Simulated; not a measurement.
The numbers below are computed, except where a source is named.
The bohrium ion Bh12+, 95 electrons, occupied as [Rn] 5f8.75 6f0.25 (fractional occupations, a model configuration).

Code: a radial shooting solver on a logarithmic mesh with Libxc functionals. Model: Dirac Kohn-Sham, LDA (Slater exchange, Perdew-Wang correlation), spin-unpolarised, spherical densities, point nucleus; open shells fill j = l - 1/2 first.

Energy parts (hartree):
| part | energy |
|---|---|
| total | -41820.4720 |
| kinetic | 57790.7737 |
| electron-nucleus | -113327.8981 |
| Hartree | 14328.7092 |
| exchange-correlation | -612.0567 |

Orbitals (lengths in bohr, moments of r in powers of bohr; r(max) is where P^2 peaks):
orbital  occ.  eigenvalue (hartree)    r(max)
1s1/2       2             -6257.338  0.005889
2s1/2       2             -1250.450   0.03763
2p1/2       2             -1210.339   0.02536
2p3/2       4             -901.2590   0.03653
3s1/2       2             -336.5770    0.1078
3p1/2       2             -318.6588   0.09872
3p3/2       4             -244.6748    0.1205
3d3/2       4             -218.6548   0.09142
3d5/2       6             -205.3523   0.09687
4s1/2       2             -99.43741    0.2387
4p1/2       2             -91.09730    0.2336
4p3/2       4             -70.37368    0.2741
4d3/2       4             -57.91831    0.2601
4d5/2       6             -54.42758    0.2707
4f5/2       6             -38.03839    0.2226
4f7/2       8             -37.02994    0.2271
5s1/2       2             -30.61635    0.4780
5p1/2       2             -27.03281    0.4849
5p3/2       4             -21.20081    0.5614
5d3/2       4             -16.09328    0.5834
5d5/2       6             -15.22638    0.6054
5f5/2       6              -9.21183    0.6581
5f7/2    2.75              -9.02841    0.6697
6s1/2       2             -10.91647    0.9385
6p1/2       2              -9.59089    0.9844
6p3/2       4              -8.13383     1.138
6f5/2    0.25              -4.30504     1.649
6f7/2       0              -4.26507     1.671

The highest occupied level is 6f5/2 at -117.15 eV. The density falls to 0.001 e/bohr^3 at r = 2.55 bohr. Summed over all electrons, <r^2> = 27.50 bohr^2, which gives a Langevin (diamagnetic) susceptibility term of -21.8 x 10^-6 cm^3/mol.

Timing: the run behind this took 0.24 s on one thread (processor not recorded).
